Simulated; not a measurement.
The gradient vanishes at this geometry of CH3Si (point group Cs).

```xyz
5

C     -0.1393    -0.0555     0.0046
Si     1.7569     0.0654     0.0159
H     -0.5694    -0.6117    -0.8428
H     -0.4543     1.0030    -0.1239
H     -0.5938    -0.4013     0.9461
```
Charge 0, spin multiplicity 2.

### Question
A frequency calculation with PBE/def2-TZVP, unrestricted as run follows. What does it show?

### Answer
Minimum. Modes (cm⁻¹): 474, 586, 663, 1184, 1285, 1384, 2901, 2989, 3028. At this point <S²> = 0.76.
